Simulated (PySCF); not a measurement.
Someone meant to run HF/6-31G, IEF-PCM(water) run with PySCF on C₂H₇BS₂ (SMILES CSBSC), singlet, geometry from GFN2-xTB.

Input for PySCF:
```python
from pyscf import gto, scf, solvent

mol = gto.M(
    atom='''
B    -0.24831494   -0.08602288    0.15453988
H    -1.21631965   -0.53786270    0.62881117
S    -0.38046930    1.19006381   -1.07626100
C    -2.19457764    1.34637491   -1.25981995
H    -2.62554383    0.37004063   -1.45317405
H    -2.36751223    2.00442814   -2.10432250
H    -2.61576674    1.77807078   -0.35786284
S     1.34582791   -0.70336726    0.64253562
C     0.88990134   -2.03154425    1.81604384
H     0.48777459   -1.59239356    2.72315442
H     1.79973640   -2.57852874    2.03802992
H     0.16152593   -2.68976914    1.35492737
''',
    basis='6-31g',
    verbose=4,
)

mf = scf.RHF(mol)
mf.PCM()
mf.kernel()
```

The log (banner, timings and long lists left out):

```
PySCF version 2.14.0

[INPUT] verbose = 4
[INPUT] num. atoms = 12
[INPUT] num. electrons = 56
[INPUT] charge = 0
[INPUT] spin (= nelec alpha-beta = 2S) = 0
[INPUT] symmetry False subgroup None
[INPUT] Mole.unit = angstrom
[INPUT] Symbol           X                Y                Z      unit          X                Y                Z       unit  Magmom
[INPUT]  1 B     -0.248314940000  -0.086022880000   0.154539880000 AA   -0.469247229238  -0.162559683646   0.292038048523 Bohr   0.0
[INPUT]  2 H     -1.216319650000  -0.537862700000   0.628811170000 AA   -2.298511018427  -1.016413195619   1.188280895367 Bohr   0.0
[INPUT]  3 S     -0.380469300000   1.190063810000  -1.076261000000 AA   -0.718982775805   2.248894671656  -2.033838528551 Bohr   0.0
[INPUT]  4 C     -2.194577640000   1.346374910000  -1.259819950000 AA   -4.147150698694   2.544279840886  -2.380714671763 Bohr   0.0
[INPUT]  5 H     -2.625543830000   0.370040630000  -1.453174050000 AA   -4.961558766742   0.699275445662  -2.746100965825 Bohr   0.0
[INPUT]  6 H     -2.367512230000   2.004428140000  -2.104322500000 AA   -4.473949711258   3.787820220971  -3.976593202760 Bohr   0.0
[INPUT]  7 H     -2.615766740000   1.778070780000  -0.357862840000 AA   -4.943082744346   3.360066804292  -0.676262757759 Bohr   0.0
[INPUT]  8 S      1.345827910000  -0.703367260000   0.642535620000 AA    2.543246160696  -1.329171486386   1.214216347078 Bohr   0.0
[INPUT]  9 C      0.889901340000  -2.031544250000   1.816043840000 AA    1.681669810483  -3.839062242435   3.431825487803 Bohr   0.0
[INPUT] 10 H      0.487774590000  -1.592393560000   2.723154420000 AA    0.921760385622  -3.009187710921   5.146016048699 Bohr   0.0
[INPUT] 11 H      1.799736400000  -2.578528740000   2.038029920000 AA    3.401008892411  -4.872713122920   3.851318382469 Bohr   0.0
[INPUT] 12 H      0.161525930000  -2.689769140000   1.354927370000 AA    0.305239769716  -5.082927012907   2.560441647977 Bohr   0.0

nuclear repulsion = 256.366850865589
number of shells = 43
number of NR pGTOs = 186
number of NR cGTOs = 67
basis = 6-31g
ecp = {}

******** <class 'pyscf.scf.hf.RHF'> ********
method = RHF
initial guess = minao
damping factor = 0
level_shift factor = 0
DIIS = <class 'pyscf.scf.diis.CDIIS'>
diis_start_cycle = 1
diis_space = 8
diis_damp = 0
SCF conv_tol = 1e-09
SCF conv_tol_grad = None
SCF max_cycles = 50
direct_scf = True
direct_scf_tol = 1e-13
Set gradient conv threshold to 3.16228e-05
Initial guess from minao.
init E= -900.179612299703
  HOMO = -0.267185572933727  LUMO = 0.046194348593505  gap/eV = 8.52750
cycle= 1 E= -899.387609038227  delta_E= 0.792  |g|= 0.38  |ddm|= 3.07
  HOMO = -0.334429880614866  LUMO = 0.0811391500523428  gap/eV = 11.30821
cycle= 2 E= -899.44173836569  delta_E= -0.0541  |g|= 0.165  |ddm|= 0.886
  HOMO = -0.344623892896105  LUMO = 0.107246660533014  gap/eV = 12.29602
cycle= 3 E= -899.44980539186  delta_E= -0.00807  |g|= 0.033  |ddm|= 0.254
  HOMO = -0.342355088342377  LUMO = 0.108873783478779  gap/eV = 12.27856
cycle= 4 E= -899.450420480798  delta_E= -0.000615  |g|= 0.00533  |ddm|= 0.0978
  HOMO = -0.343993508549273  LUMO = 0.106959678833355  gap/eV = 12.27106
cycle= 5 E= -899.450440564641  delta_E= -2.01e-05  |g|= 0.00175  |ddm|= 0.0184
  HOMO = -0.343998495885025  LUMO = 0.107478291391755  gap/eV = 12.28531
cycle= 6 E= -899.45044330356  delta_E= -2.74e-06  |g|= 0.000666  |ddm|= 0.0058
  HOMO = -0.344033971840014  LUMO = 0.107464808561865  gap/eV = 12.28591
cycle= 7 E= -899.450443675605  delta_E= -3.72e-07  |g|= 0.000184  |ddm|= 0.00218
  HOMO = -0.344108398158093  LUMO = 0.107447539332523  gap/eV = 12.28746
cycle= 8 E= -899.450443718231  delta_E= -4.26e-08  |g|= 3.97e-05  |ddm|= 0.000828
  HOMO = -0.344104296818804  LUMO = 0.107451732219065  gap/eV = 12.28747
cycle= 9 E= -899.450443719622  delta_E= -1.39e-09  |g|= 7.26e-06  |ddm|= 0.000171
  HOMO = -0.344105268685997  LUMO = 0.107451916968359  gap/eV = 12.28750
cycle= 10 E= -899.450443719666  delta_E= -4.46e-11  |g|= 1.25e-06  |ddm|= 3.2e-05
  HOMO = -0.344105119142383  LUMO = 0.107451980586896  gap/eV = 12.28749
Extra cycle  E= -899.450443719671  delta_E= -4.55e-12  |g|= 5.13e-07  |ddm|= 3.61e-06
converged SCF energy = -899.450443719671
```

Why isn't this the intended calculation, and what should change?

mf.PCM() returns a new object, which wasn't kept. The run ends without an error, but with the wrong result: -899.45044 Eh against -899.45997 Eh for the correct input (5.98 kcal/mol). Mend: mf = mf.PCM().
```diff
 mf = scf.RHF(mol)
-mf.PCM()
+mf = mf.PCM()
+mf.with_solvent.method = 'IEF-PCM'
+mf.with_solvent.eps = 78.3553
 mf.kernel()
```
